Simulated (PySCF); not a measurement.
Predicted microwave data (PBE0/pcSseg-1 in PySCF (dipole) on a GFN2-xTB geometry, gas phase) for one isomer of C6H12O3Si:

* Rotational constants: A = 1762, B = 852.0, C = 757.0 MHz
* Dipole components: |μa| = 0.12 D, |μb| = 0.40 D, |μc| = 0.99 D
* Inertial defect: -212.36 u·Å²
* κ: -0.81

**Question.** Which structure is it? (One computed conformer of each.)
A. `[CH3:1][O:2][CH2:3][CH2:4][C@@H:5]1[O:6][CH2:7][C:8](=[O:9])[SiH2:10]1` with C1–O2–C3–C4 179°, O2–C3–C4–C5 55°, C3–C4–C5–O6 173°, C4–C5–O6–C7 -173°, C5–O6–C7–C8 45°, O6–C7–C8–O9 165°, C7–C8–Si10–C5 -8°
B. `[CH3:1][CH2:2][O:3][CH2:4][C@H:5]1[O:6][CH2:7][C:8](=[O:9])[SiH2:10]1` with C1–C2–O3–C4 -179°, C2–O3–C4–C5 170°, O3–C4–C5–O6 -148°, C4–C5–O6–C7 164°, C5–O6–C7–C8 -42°, O6–C7–C8–O9 -166°, C7–C8–Si10–C5 8°
C. `[CH3:1][Si:2]([CH3:3])([CH3:4])[O:5][C@H:6]1[O:7][CH2:8][C:9]1=[O:10]` with Si2–O5–C6–O7 -69°
D. `[CH3:1][C@H:2]([O:3][SiH3:4])[C:5](=[O:6])[O:7][CH:8]1[CH2:9][CH2:10]1` with C1–C2–O3–Si4 -98°, C1–C2–C5–O6 105°, C2–C5–O7–C8 178°, C5–O7–C8–C9 157°
E. `[CH2:1]=[CH:2][CH2:3][O:4][C:5](=[O:6])[C@@H:7]([CH3:8])[O:9][SiH3:10]` with C1–C2–C3–O4 -2°, C2–C3–O4–C5 -148°, C3–O4–C5–O6 0°, O4–C5–C7–C8 73°, C5–C7–O9–Si10 -24°

**Answer.** C. It is C[Si](C)(C)O[C@H]1OCC1=O, an asymmetric top, point group C1. The candidates at the same level (rigid rotor, commonest isotopes):

| SMILES | A (MHz) | B (MHz) | C (MHz) | μa (D) | μb (D) | μc (D) | Δ (u·Å²) | point group | rotor |
| --- | --- | --- | --- | --- | --- | --- | --- | --- | --- |
| C=CCOC(=O)[C@@H](C)O[SiH3] | 2473 | 559.4 | 504.2 | 3.20 | 0.89 | 0.88 | -105.44 | C1 | near-prolate asymmetric top |
| CCOC[C@H]1OCC(=O)[SiH2]1 | 2563 | 589.4 | 498.1 | 3.49 | 1.40 | 0.34 | -40.08 | C1 | near-prolate asymmetric top |
| C[C@H](O[SiH3])C(=O)OC1CC1 | 2636 | 576.6 | 514.6 | 3.61 | 1.22 | 0.15 | -86.13 | C1 | near-prolate asymmetric top |
| C[Si](C)(C)O[C@H]1OCC1=O | 1762 | 852.0 | 757.0 | 0.12 | 0.40 | 0.99 | -212.36 | C1 | asymmetric top |
| COCC[C@@H]1OCC(=O)[SiH2]1 | 2405 | 583.9 | 517.8 | 3.43 | 0.09 | 0.55 | -99.63 | C1 | near-prolate asymmetric top |

`C[C@H](O[SiH3])C(=O)OC1CC1` has A 50 % too high; `CCOC[C@H]1OCC(=O)[SiH2]1` has A 45 % too high; `COCC[C@@H]1OCC(=O)[SiH2]1` has A 36 % too high; `C=CCOC(=O)[C@@H](C)O[SiH3]` has A 40 % too high. No structure here is proved a minimum.

Time and hardware: 5 timed runs behind this (PBE0/pcSseg-1 NMR shielding; inputs of 22 atoms) took 51 s to 2.6 min of wall time each (median 1.8 min), on one thread of Arm Neoverse N1 (where recorded). Some hosts were shared with other jobs.
